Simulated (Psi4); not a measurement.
C$_{3}$H$_{7}$, charge +1, singlet, at a GFN2-xTB geometry (a state made from the parent by changing its charge); SVWN/pcseg-1 (Psi4 1.11).

The Psi4 input:
```
memory 2 GB

molecule mol {
1 1
C     1.247020    0.221980    0.190729
C     0.032155   -0.279220   -0.356409
C    -1.275070    0.021593    0.120178
H     1.914255   -0.617450    0.440331
H     1.122607    0.886622    1.042594
H     1.838360    0.704933   -0.602505
H     0.109284   -0.948985   -1.211328
H    -1.814319   -0.913696    0.336031
H    -1.890215    0.408688   -0.706805
H    -1.304604    0.693774    0.974696
}

set {
  basis pcseg-1
  reference rks
  scf_type out_of_core
}

energy('svwn')
print_variables()
```

It wrote (shortened):

```
   => Loading Basis Set <=

    Name: PCSEG-1
    Role: ORBITAL
    Keyword: BASIS

         ---------------------------------------------------------
                                   SCF
               by Justin Turney, Rob Parrish, Andy Simmonett
                          and Daniel G. A. Smith
                              RKS Reference
         ---------------------------------------------------------

  ==> Geometry <==

    Molecular point group: c1
    Full point group: C1

    Geometry (in Angstrom), charge = 1, multiplicity = 1:

       Center              X                  Y                   Z               Mass
    ------------   -----------------  -----------------  -----------------  -----------------
         C            1.246452461239     0.226908706143     0.197020373146    12.000000000000
         C            0.031587461239    -0.274291293857    -0.350117626854    12.000000000000
         C           -1.275637538761     0.026521706143     0.126469373146    12.000000000000
         H            1.913687461239    -0.612521293857     0.446622373146     1.007825032230
         H            1.122039461239     0.891550706143     1.048885373146     1.007825032230
         H            1.837792461239     0.709861706143    -0.596213626854     1.007825032230
         H            0.108716461239    -0.944056293857    -1.205036626854     1.007825032230
         H           -1.814886538761    -0.908767293857     0.342322373146     1.007825032230
         H           -1.890782538761     0.413616706143    -0.700513626854     1.007825032230
         H           -1.305171538761     0.698702706143     0.980987373146     1.007825032230

  Running in c1 symmetry.

  Rotational constants: A =      1.39148  B =      0.28865  C =      0.26020 [cm^-1]
  Rotational constants: A =  41715.59249  B =   8653.61954  C =   7800.58219 [MHz]
  Nuclear repulsion =   77.245890050842647

  Charge       = 1
  Multiplicity = 1
  Electrons    = 24
  Nalpha       = 12
  Nbeta        = 12

  ==> Algorithm <==

  SCF Algorithm Type is OUT_OF_CORE.
  DIIS enabled.
  MOM disabled.
  Fractional occupation disabled.
  Guess Type is SAD.
  Energy threshold   = 1.00e-06
  Density threshold  = 1.00e-06
  Integral threshold = 1.00e-12

  ==> Primary Basis <==

  Basis Set: PCSEG-1
    Blend: PCSEG-1
    Number of shells: 39
    Number of basis functions: 77
    Number of Cartesian functions: 80
    Spherical Harmonics?: true
    Max angular momentum: 2

  ==> DFT Potential <==

   => LibXC <=

    Version 7.1.2
    S. Lehtola, C. Steigemann, M. J. T. Oliveira, and M. A. L. Marques,  SoftwareX 7, 1–5 (2018) (10.1016/j.softx.2017.11.002)

   => Composite Functional: SVWN <=

    Slater exchange
    Vosko, Wilk & Nusair (VWN5_RPA)
    P. A. M. Dirac,  Math. Proc. Cambridge Philos. Soc. 26, 376 (1930) (10.1017/S0305004100016108)
    F. Bloch,  Z. Phys. 57, 545 (1929) (10.1007/BF01340281)
    S. H. Vosko, L. Wilk, and M. Nusair,  Can. J. Phys. 58, 1200 (1980) (10.1139/p80-159)

    Deriv               =              1
    GGA                 =          FALSE
    Meta                =          FALSE

    Exchange Hybrid     =          FALSE
    MP2 Hybrid          =          FALSE

   => Exchange Functionals <=

    1.0000         XC_LDA_X

   => Correlation Functionals <=

    1.0000   XC_LDA_C_VWN_RPA

   => LibXC Density Thresholds  <==

    XC_LDA_C_VWN_RPA:  1.00E-15
    XC_LDA_X:  1.00E-15

   => Molecular Quadrature <=

    Radial Scheme          =       TREUTLER
    Pruning Scheme         =           NONE
    Nuclear Scheme         =       TREUTLER

    Blocking Scheme        =         OCTREE
    BS radius alpha        =              1
    Pruning alpha          =              1
    Radial Points          =             75
    Spherical Points       =            302
    Total Points           =         215207
    Total Blocks           =           1641
    Max Points             =            256
    Max Functions          =             77
    Weights Tolerance      =       1.00E-15

  ==> Integral Setup <==

  ==> DiskJK: Disk-Based J/K Matrices <==

    J tasked:                  Yes
    K tasked:                   No
    wK tasked:                  No
    Schwarz Cutoff:          1E-12

  Minimum eigenvalue in the overlap matrix is 4.5155647960E-03.
  Reciprocal condition number of the overlap matrix is 7.5697942134E-04.
    Using symmetric orthogonalization.

  ==> Pre-Iterations <==

  SCF Guess: Superposition of Atomic Densities via on-the-fly atomic UHF (no occupation information).

   -------------------------
    Irrep   Nso     Nmo
   -------------------------
     A         77      77
   -------------------------
    Total      77      77
   -------------------------

  ==> Iterations <==

                        Total Energy        Delta E     RMS |[F,P]|

   @RKS iter SAD:  -117.34041249794799   -1.17340e+02   0.00000e+00
   @RKS iter   1:  -117.06540434608520    2.75008e-01   1.17556e-02 ADIIS/DIIS
   @RKS iter   2:  -116.76695216801104    2.98452e-01   1.45280e-02 ADIIS/DIIS
   @RKS iter   3:  -117.49421395630667   -7.27262e-01   6.94082e-04 ADIIS/DIIS
   @RKS iter   4:  -117.49444762181176   -2.33666e-04   6.54607e-04 ADIIS/DIIS
   @RKS iter   5:  -117.49576962774717   -1.32201e-03   1.44724e-04 ADIIS/DIIS
   @RKS iter   6:  -117.49583737976072   -6.77520e-05   1.86507e-05 DIIS
   @RKS iter   7:  -117.49583858609674   -1.20634e-06   2.82907e-06 DIIS
   @RKS iter   8:  -117.49583861661480   -3.05181e-08   2.04832e-07 DIIS
  Energy and wave function converged.

  ==> Post-Iterations <==

   Electrons on quadrature grid:
      Ntotal   =   23.9999661715 ; deviation = -3.383e-05

    Orbital Energies [Eh]
    ---------------------

    Doubly Occupied:

[...]
    Virtual:

[...]
    Final Occupation by Irrep:
              A
    DOCC [    12 ]
    NA   [    12 ]
    NB   [    12 ]

  @RKS Final Energy:  -117.49583861661480

   => Energetics <=

    Nuclear Repulsion Energy =             77.2458900508426467
    One-Electron Energy =                -303.8610036884173837
    Two-Electron Energy =                 126.9648650973732629
    DFT Exchange-Correlation Energy =     -17.8455900764133517
    Empirical Dispersion Energy =           0.0000000000000000
    VV10 Nonlocal Energy =                  0.0000000000000000
    Total Energy =                       -117.4958386166148046

Computation Completed

Properties will be evaluated at   0.000000,   0.000000,   0.000000 [a0]

Properties computed using the SCF density matrix

 Multipole Moments:

 ------------------------------------------------------------------------------------
     Multipole            Electronic (a.u.)      Nuclear  (a.u.)        Total (a.u.)
 ------------------------------------------------------------------------------------

 L = 1.  Multiply by 2.5417464519 to convert [e a0] to [Debye]
 Dipole X            :          0.0506358           -0.0268161            0.0238197
 Dipole Y            :         -0.4396866            0.2328552           -0.2068314
 Dipole Z            :         -0.5612365            0.2972281           -0.2640084
 Magnitude           :                                                    0.3362247

 ------------------------------------------------------------------------------------

  Variable Map:
  ----------------------------------------------------------------------------
[...]
  Array Variable Map:
  ----------------------------------------------------------------------------
[...]
[...]
```
